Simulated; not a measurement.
Reactions of `CC[Se]BF`.

Isolated molecules relaxed with PBE0-D4/def2-TZVP; ΔE leaves out vibrations. CBS: MP2 limit from def2 TZ/QZ plus the TZ coupled-cluster correction, frozen cores. This one scheme is used for every species. Functionals use def2-TZVPP. For Se outer-core shells are correlated without core-valence functions, which leaves a few kJ/mol of doubt a bond. Scalar relativity is left out up to krypton. One conformer a species, not always the lowest.

| reaction | PBE-D4 (kcal/mol) | r2SCAN-D4 (kcal/mol) | CCSD(T)/CBS(def2) (kcal/mol) |
| --- | --- | --- | --- |
| `CC[Se]BF` + `BN[SiH3]` → `BN([SiH3])CC` + `FB[SeH]` | 6.9 | 7.2 | 7.2 |
| `CC[Se]BF` + `CCO[SiH2]C` → `CC[Se][SiH2]C` + `CCOBF` | -11.9 | -10.9 | -11.1 |
| `CC[Se]BF` + CH₄ → `CC[Se]C` + `BF` | 33.2 | 33.9 | 31.2 |
| `CC[Se]BF` + CH₄ → `C[Se]BF` + `CC` | 3.3 | 3.5 | 3.7 |
| `CC[Se]BF` → `C[Se]B(C)F` | -11.2 | -11.9 | -10.5 |
| `CC[Se]BF` + `FCS` → `CC[SeH]` + `FBSCF` | 0.0 | -0.2 | 0.4 |
| `CC[Se]BF` + `O[SiH2][SiH3]` → `FBO[SiH2][SiH3]` + `CC[SeH]` | -15.5 | -17.4 | -17.8 |
| `CC[Se]BF` + `C[SiH3]` → `CC[Se][SiH2]C` + `BF` | 5.7 | 5.9 | 3.8 |
| `CC[Se]BF` + `OB(O)S` → `CCSB(O)O` + `FB[SeH]` | 0.5 | 0.3 | 0.8 |
| `CC[Se]BF` + H₂ → `BF` + `CC[SeH]` | 17.2 | 17.1 | 14.9 |

Largest T1 diagnostic: 0.013, for `FBO[SiH2][SiH3]`.

Wall-clock times of runs on species here (2 to 15 atoms): PBE-D4/def2-TZVPP single point (22 runs), 0.1 to 12 s each on 2 to 4 threads, plus one NVIDIA H100 GPU for 3 of the runs; PBE0-D4/def2-TZVP vibrational analysis (17 runs), 0.15 s to 7.2 min each on 2 to 4 threads. They ran on various AMD EPYC and Arm Neoverse processors (where recorded). Some hosts and some GPUs were shared with other jobs. The program was a development build.
